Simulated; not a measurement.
Isolated molecules relaxed with PBE0-D4/def2-TZVP; ΔE leaves out vibrations. CCSD(T)/CBS is the MP2 limit (def2-TZVPP, def2-QZVPP) plus CCSD(T) − MP2 in def2-TZVPP, frozen cores. This one scheme is used for every species. DFT in def2-TZVPP. B3LYP here is the variant with VWN-RPA as its local correlation; programs differ in this. For Ga outer-core shells are correlated without core-valence functions, which leaves a few kJ/mol of doubt a bond. Scalar relativity is left out up to krypton. One conformer a species, not always the lowest. Close contacts that the SMILES don't draw, and that count in the energies: Ga···S 2.70 Å in `N[SiH](S)[GaH2]`.

Reaction (cleavage of the Si–Ga bond): `N[SiH](S)[GaH2]` + NH₃ → `N[SiH](N)S` + `[GaH3]`

```json
{"level": "LDA (SPW92)", "ΔE (kcal/mol)": "-6.3", "difference from CCSD(T)/CBS": "4.9"}
{"level": "B97M-V", "ΔE (kcal/mol)": "-13.0", "difference from CCSD(T)/CBS": "-1.8"}
{"level": "B3LYP-D4", "ΔE (kcal/mol)": "-11.8", "difference from CCSD(T)/CBS": "-0.6"}
{"level": "CAM-B3LYP-D4", "ΔE (kcal/mol)": "-14.8", "difference from CCSD(T)/CBS": "-3.6"}
{"level": "ωB97X-V", "ΔE (kcal/mol)": "-13.6", "difference from CCSD(T)/CBS": "-2.4"}
{"level": "revPBE", "ΔE (kcal/mol)": "-7.0", "difference from CCSD(T)/CBS": "4.2"}
{"level": "B3LYP", "ΔE (kcal/mol)": "-13.0", "difference from CCSD(T)/CBS": "-1.8"}
{"level": "MP2/def2-SVP", "ΔE (kcal/mol)": "-12.1", "difference from CCSD(T)/CBS": "-0.9"}
{"level": "CCSD(T)/def2-SVP", "ΔE (kcal/mol)": "-10.4", "difference from CCSD(T)/CBS": "0.8"}
{"level": "MP2/CBS(def2)", "ΔE (kcal/mol)": "-12.0", "difference from CCSD(T)/CBS": "-0.8"}
{"level": "CCSD(T)/CBS", "ΔE (kcal/mol)": "-11.2", "difference from CCSD(T)/CBS": "0"}
```

Largest T1 diagnostic among the species: 0.013.

From r2SCAN to r2SCAN0 (25 % exact exchange), in def2-TZVPP and without D4, ΔE moves by −1.6 kcal/mol. At CCSD(T), def2-SVP lies +0.8 kcal/mol from the extrapolated value and def2-TZVPP −0.7 kcal/mol. The D4 term adds +1.1 kcal/mol with B3LYP and +0.6 kcal/mol with PBE0; it sums over pairs of atoms, weighted by their polarisabilities, and B3LYP, whose exchange is more repulsive, gets the larger term.

CCSD(T)/CBS has its own doubt, a few kJ/mol and more with outer-core shells, so smaller differences from it don't rank the levels.

Wall-clock times of runs on species here (4 to 10 atoms): CCSD(T)/def2-SVP single point (4 runs), 0.51 to 11 s each on 2 threads; B3LYP-D4/def2-TZVPP single point (4 runs), 0.83 to 10 s each on 2 threads; CCSD(T)/def2-QZVPP single point (2 runs), 10 to 29 s each on 2 threads; PBE0-D4/def2-TZVP vibrational analysis (4 runs), 7.5 s to 3.1 min each on 2 threads, plus one NVIDIA H100 GPU for one of the runs. They ran on AMD EPYC 7R13 or Arm Neoverse V1 (where recorded). Some hosts and some GPUs were shared, so the times are rough. The program was a development build.
